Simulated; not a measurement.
Values are calculated unless marked as measured or tabulated.
Neutral oxygen, configuration [He] 2s2 2p4. Code: a radial shooting solver on a logarithmic mesh with Libxc functionals. Model: scalar-relativistic Kohn-Sham, PBE, spin-polarised, spherical densities, finite nucleus; open shells are filled with parallel spins first; Fermi nuclear charge, rms radius 2.6991 fm.

Unscreened Slater integrals over Kohn-Sham orbitals (eV). They are taken over the spin-up orbitals.

\begin{tabular}{lr}
integral & value \\ \hline
F0(2p,2p) & 20.688 \\
F2(2p,2p) & 9.1474 \\
F0(2p,2s) & 21.255 \\
G1(2p,2s) & 12.853 \\
F0(2p,1s) & 30.272 \\
G1(2p,1s) & 3.0965 \\
F0(2s,2s) & 21.981 \\
F0(2s,1s) & 31.343 \\
G0(2s,1s) & 2.2587 \\
F0(1s,1s) & 128.47 \\
\end{tabular}

Derived for the open shells (J is the average intra-shell exchange parameter used in DFT+U). 2p: J = F2/5 = 1.829 eV; in LS coupling 1D lies 6 F2/25 = 2.195 eV above 3P.

The run behind this took 0.1 s on one thread (processor not recorded).
